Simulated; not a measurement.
Question: The table gives one normalised radial function P(r) = r R(r) of Mc in [Rn] 5f14 6d10 7s2 7p3 (r in bohr). Calculated with a radial shooting solver on a logarithmic mesh with Libxc functionals: scalar-relativistic Kohn-Sham, TASK exchange with Perdew-Wang LDA correlation, spin-polarised, spherical densities, finite nucleus; open shells are filled with parallel spins first (spin-orbit coupling, left out, can overturn this in heavy ions); meta-GGA in the generalised Kohn-Sham scheme; Fermi nuclear charge, rms radius 6.1 fm (estimated from 0.836 A^(1/3) + 0.57 fm).

r          P
0.0004367   0.0021
0.0007058   0.0044
0.001141    0.0090
0.001843    0.0183
0.002979    0.0365
0.004814    0.0706
0.00778     0.1281
0.01257     0.2058
0.02032     0.2585
0.03284     0.1672
0.05307    -0.1484
0.08508    -0.3389
0.1375      0.1593
0.2222      0.3888
0.3591     -0.5636
0.5803     -0.0300
0.9378      1.1553
1.516       0.6515
2.449       0.0942
3.958       0.0027
6.397       0.0000
10.34       0.0000

Which n and l does it have? It may be an empty orbital.

Answer: n = 6, l = 1: the number of nodes gives n - l - 1 = 4, the rise at small r (about r^(l+1), flatter next to the nucleus through relativity) gives l, and the extent must fit the shell. The curve is that of 6p down; the table hardly tells the two spins apart. 6p down: eigenvalue -89.284 eV, 4 radial nodes at r = 0.0436, 0.123, 0.275, 0.586 bohr, <r> = 1.08 bohr, 90 % of the charge inside 1.54 bohr.

The run behind this needed 0.48 s of wall time on one thread (processor not recorded).
